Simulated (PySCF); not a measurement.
From one molecule to another.

First species: C4H8ClNSi.
SMILES with atom numbers: `[N:1]#[C:2][CH2:3][C@@H:4]([SiH3:5])[CH2:6][Cl:7]` (hydrogens: H8, H9 on C3; H10 on C4; H11, H12, H13 on Si5; H14, H15 on C6)

Cartesian coordinates in Å at the GFN2-xTB level; atoms count from 1:
```xyz
15
C4H8ClNSi angstrom
N      2.4221    1.2976   -0.8894
C      1.8393    0.7058   -0.1033
C      1.0916   -0.0473    0.8682
C     -0.3297   -0.3610    0.3741
Si    -1.3393    1.2383    0.0407
C     -0.2851   -1.2315   -0.8637
Cl     0.4627   -2.8286   -0.5196
H      1.0495    0.5291    1.7963
H      1.6352   -0.9786    1.0630
H     -0.8265   -0.9278    1.1689
H     -0.7200    1.9895   -1.0444
H     -1.3342    2.0047    1.2869
H     -2.7014    0.8378   -0.3085
H      0.3166   -0.7767   -1.6508
H     -1.2853   -1.4433   -1.2403
```

Second species: C4H9FOSi2.
Structure used (GFN2-xTB), in Å, numbered top down from 1:
```xyz
17
C4H9FOSi2 angstrom
C      2.2309    0.4572    1.1737
Si     1.0863   -0.8771    0.4604
C      0.0809   -0.3120   -1.0822
C     -1.2894   -0.0260   -0.4529
F     -2.3401   -0.4810   -1.2390
C     -1.5029    1.3590   -0.0532
O     -0.6547    2.0465    0.4746
Si    -1.1028   -1.0005    1.2831
H      1.6920    1.3945    1.2806
H      2.6142    0.1715    2.1489
H      3.0835    0.6329    0.5225
H      1.8353   -2.1231    0.2061
H     -0.0388   -1.1146   -1.8092
H      0.4591    0.5577   -1.6185
H     -2.5390    1.7212   -0.1876
H     -1.6598   -0.2127    2.3858
H     -1.9616   -2.1814    1.1464
```

Levels: B3LYP/def2-SVPD for dipole moment, HOMO energy, LUMO energy, HOMO–LUMO gap, static isotropic polarisability and electronic spatial extent ⟨r²⟩ about the centre of nuclear charge; TDDFT B3LYP/def2-SVPD for lowest singlet excitation; TDA B3LYP/def2-SVPD for lowest triplet excitation (Tamm–Dancoff); GFN2-xTB for rotational constant A and rotational constant C. Geometries: GFN2-xTB. All species are isolated and taken at one optimised geometry, non-relativistic unless stated. Electronic properties by PySCF.

The conformers computed, where there is a choice (atom-mapped SMILES and torsion angles):
- `[N:1]#[C:2][CH2:3][C@@H:4]([SiH3:5])[CH2:6][Cl:7]`: C2–C3–C4–Si5 -61°, C3–C4–C6–Cl7 63°
- `[CH3:1][Si@@H:2]1[CH2:3][C@:4]([F:5])([CH:6]=[O:7])[SiH2:8]1`: C3–C4–C6–O7 -40°

```json
{"property": "dipole moment", "column X": "1.92 D", "column Y": "3.66 D"}
{"property": "HOMO energy", "column X": "-7.14 eV", "column Y": "-8.45 eV"}
{"property": "LUMO energy", "column X": "-1.50 eV", "column Y": "-0.45 eV"}
{"property": "HOMO–LUMO gap", "column X": "5.64 eV", "column Y": "8.00 eV"}
{"property": "lowest singlet excitation", "column X": "4.16 eV", "column Y": "6.95 eV"}
{"property": "lowest triplet excitation (Tamm–Dancoff)", "column X": "3.62 eV", "column Y": "6.38 eV"}
{"property": "static isotropic polarisability", "column X": "105.6 au", "column Y": "91.6 au"}
{"property": "electronic spatial extent ⟨r²⟩ about the centre of nuclear charge", "column X": "1320 bohr²", "column Y": "1308 bohr²"}
{"property": "rotational constant A", "column X": "1.941 GHz", "column Y": "2.066 GHz"}
{"property": "rotational constant C", "column X": "1.028 GHz", "column Y": "0.885 GHz"}
```

Q: Which column belongs to which species?

A: Column X is the second species and column Y the first. The first has 15 atoms and 70 electrons, the second 17 and 78.

Q: How does each property change from the first species to the second?

A: dipole moment -1.74 D; HOMO energy +1.31 eV; LUMO energy -1.05 eV; HOMO–LUMO gap -2.36 eV; lowest singlet excitation -2.79 eV; lowest triplet excitation (Tamm–Dancoff) -2.76 eV; static isotropic polarisability +14.0 au; electronic spatial extent ⟨r²⟩ about the centre of nuclear charge +12 bohr²; rotational constant A -0.125 GHz; rotational constant C +0.143 GHz.

On the first: The principal polarisabilities are 79.7, 91.5 and 103.5 au; their mean is the isotropic value. The vertical singlet–triplet gap S1 − T1 is 0.57 eV (TDDFT singlet less Tamm–Dancoff triplet; S1: HOMO→LUMO, weight 0.73; T1: HOMO→LUMO, weight 0.55, beside HOMO→LUMO+1, weight 0.29).

On the second: S1 lies 1.48 eV below the HOMO–LUMO gap; its leading configuration is HOMO→LUMO, weight 0.84.

Time and hardware: of two timed runs behind this (TDDFT B3LYP/def2-SVPD; inputs of 15 to 17 atoms), the shorter needed 77 s of wall time and the longer 1.8 min, on one thread of Arm Neoverse N1. The hosts were shared with other jobs.
